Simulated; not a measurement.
The cerium ion Ce2+, configuration [Xe] 5d2 (not the ground configuration).

Calculated with a radial shooting solver on a logarithmic mesh with Libxc functionals: scalar-relativistic Kohn-Sham, PBE, spin-polarised, spherical densities, point nucleus; open shells are filled with parallel spins first (spin-orbit coupling, left out, can overturn this in heavy ions).

Energy parts (eV):
part                      energy
total                 -241083.11
kinetic                255542.65
electron-nucleus      -582859.55
Hartree                 91908.28
exchange-correlation    -5674.49

Orbitals (lengths in bohr, moments of r in powers of bohr; r(max) is where P^2 peaks):
| orbital | occ. | eigenvalue (eV) | r(max) | <r^4> |
|---|---|---|---|---|
| 1s down | 1 | -40291.67 | 0.01574 | 1.775e-06 |
| 1s up | 1 | -40291.66 | 0.01574 | 1.775e-06 |
| 2s up | 1 | -6469.125 | 0.08906 | 0.0002931 |
| 2s down | 1 | -6469.045 | 0.08906 | 0.0002931 |
| 2p up | 3 | -5795.587 | 0.07168 | 0.0002146 |
| 2p down | 3 | -5795.526 | 0.07168 | 0.0002146 |
| 3s up | 1 | -1410.891 | 0.2547 | 0.01191 |
| 3s down | 1 | -1410.855 | 0.2547 | 0.01191 |
| 3p up | 3 | -1196.730 | 0.2493 | 0.01245 |
| 3p down | 3 | -1196.689 | 0.2493 | 0.01245 |
| 3d up | 5 | -892.5474 | 0.2053 | 0.01034 |
| 3d down | 5 | -892.4830 | 0.2053 | 0.01034 |
| 4s up | 1 | -302.4590 | 0.5923 | 0.3006 |
| 4s down | 1 | -302.3450 | 0.5924 | 0.3007 |
| 4p up | 3 | -232.2926 | 0.6180 | 0.3919 |
| 4p down | 3 | -232.1914 | 0.6181 | 0.3918 |
| 4d up | 5 | -131.2261 | 0.6497 | 0.6414 |
| 4d down | 5 | -131.1245 | 0.6499 | 0.6391 |
| 5s up | 1 | -57.2505 | 1.356 | 8.991 |
| 5s down | 1 | -56.4468 | 1.350 | 8.746 |
| 5p up | 3 | -39.2281 | 1.518 | 16.04 |
| 5p down | 3 | -38.1595 | 1.507 | 15.64 |
| 5d up | 2 | -16.9187 | 1.994 | 71.23 |
| 5d down | 0 | -15.5575 | 1.977 | 72.46 |

The highest occupied level is 5d up at -16.919 eV. Spin moment in Bohr magnetons: 2. The density falls to 0.001 e/bohr^3 at r = 3.99 bohr.

Run time: the calculation behind this took 0.24 s of wall time on one thread (processor not recorded).
